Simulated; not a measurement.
Gas-phase electronic energies from the program, PBE0-D4/def2-TZVP geometries. CCSD(T)/CBS adds triple-zeta CCSD(T) − MP2 to the extrapolated MP2 energy (def2 sets, frozen cores). This one scheme is used for every species. Functionals use def2-TZVPP. Elements past krypton have def2 core potentials. For Te outer-core shells are correlated without core-valence functions, which leaves a few kJ/mol of doubt a bond. Each species was taken in one conformer, which may not be the lowest. Close contacts that the SMILES don't draw, and that count in the energies: Al···Te 2.86 Å in `O=C[Te][SiH2][AlH2]`.

Reaction (ligand exchange at the Si–Te bond): `O=C[Te][SiH2][AlH2]` + NH₃ → `N[SiH2][AlH2]` + `O=C[TeH]`

(1) Is it downhill or uphill in electronic energy at CCSD(T)/CBS, and by how much? (Best estimate.)

(2) What do these levels give: r2SCANh, RPA@PBE/def2-TZVPP, MP2/def2-TZVPP, CCSD(T)/def2-TZVPP, HF/def2-QZVPP, CCSD/CBS(def2)? (Estimate.)

(3) What do rigid-rotor, harmonic-oscillator terms from PBE0-D4/def2-TZVP frequencies (298.15 K, 1 bar) make of the CCSD(T)/CBS value? (An estimate is asked.)

Largest T1 diagnostic among the species: 0.016.

Results:

(1) The program gave: Uphill: ΔE = +14.7 kcal/mol.

(2) Computed: r2SCANh 14.4, RPA@PBE/def2-TZVPP 11.5, MP2/def2-TZVPP 15.2, CCSD(T)/def2-TZVPP 12.8, HF/def2-QZVPP 1.5, CCSD/CBS(def2) 12.3 kcal/mol.

(3) The program gave: ΔZPE = -1.9 kcal/mol, ΔH = +12.2 kcal/mol, ΔS = 24 J/(mol·K), ΔG = +10.5 kcal/mol. Modes under 50 cm⁻¹ make the entropy rough.

From BLYP to BHLYP (50 % exact exchange), in def2-TZVPP and without D4, ΔE moves by −1.9 kcal/mol. The D4 term adds +3.2 kcal/mol with B3LYP and +1.7 kcal/mol with PBE0; it sums over pairs of atoms, weighted by their polarisabilities, and B3LYP, whose exchange is more repulsive, gets the larger term. At CCSD(T), def2-SVP lies −1.9 kcal/mol from the extrapolated value and def2-TZVPP −2.0 kcal/mol.

B3LYP here is the variant with VWN-RPA as its local correlation; programs differ in this.

Wall-clock times of runs on species here (4 to 10 atoms): CCSD(T)/def2-SVP single point (4 runs), 0.51 to 8.5 s each on 2 to 4 threads; PBE0-D4/def2-TZVPP single point (4 runs), 0.46 to 4.4 s each on 2 to 4 threads; CCSD(T)/def2-QZVPP single point, 10 s on 2 threads; PBE0-D4/def2-TZVP relaxation (4 runs), 2.4 to 63 s each on 2 to 4 threads; CCSD(T)/def2-TZVPP single point (4 runs), 1.6 s to 4.6 min each on 2 to 4 threads; PBE0-D4/def2-TZVP vibrational analysis (4 runs), 7.5 s to 3.6 min each on 2 to 4 threads. They ran on various AMD EPYC and Arm Neoverse processors. The hosts were shared, and the program was a development build.
